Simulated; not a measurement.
Correlation energies from several functionals, in hartree. Species: Cl2+ [Ne] 3s2 3p3; Ra [Rn] 7s2; Os3+ [Xe] 4f14 5d5. Method: non-relativistic Kohn-Sham, exchange-only PBE, spin-polarised, spherical densities, point nucleus; computed with a radial shooting solver on a logarithmic mesh with Libxc functionals. Every spin shell is full or empty, so the densities are truly spherical. Functionals are evaluated on that one density, not self-consistently.

functional      Cl2+       Ra     Os3+
PW92         -1.1947  -9.1799  -7.6521
Wigner      -0.70522  -4.7317  -3.8656
PBE         -0.55292  -5.4240  -4.4689
P86         -0.63036  -6.1059  -5.0171
OP (B88)    -0.57919  -4.6585  -3.8797
revTPSS     -0.57296  -5.4706  -4.5000
SCAN        -0.55251  -5.4656  -4.5027
Tao-Mo      -0.50693  -5.3051  -4.3657

Cost: 3 timed runs behind this took 0.12 to 0.31 s of wall time each, on one thread (processor not recorded).
